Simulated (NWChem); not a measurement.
```tsv
	SMILES	formula	geometry optimised at
A	[CH3][Sn][I]	CH3ISn, singlet	PBE0/def2-SVP
B	[BeH][O][SiH3]	BeSiH4O	PBE0/def2-SVP
C	[CH3][Sn][F]	CH3FSn, singlet	PBE0/def2-SVP
D	[OH][In]([SH])[SH]	InH3S2O	PBE0/def2-SVP
```

Q: Rank by lowest singlet excitation energy, lowest first, as NWChem gives it at PBE0/def2-SVPD, TDA; def2 core potentials past Kr. Flexible species stand in one conformer each, which need not be the lowest.

A: A (2.54 eV), C (2.98 eV), D (4.31 eV), B (7.42 eV)
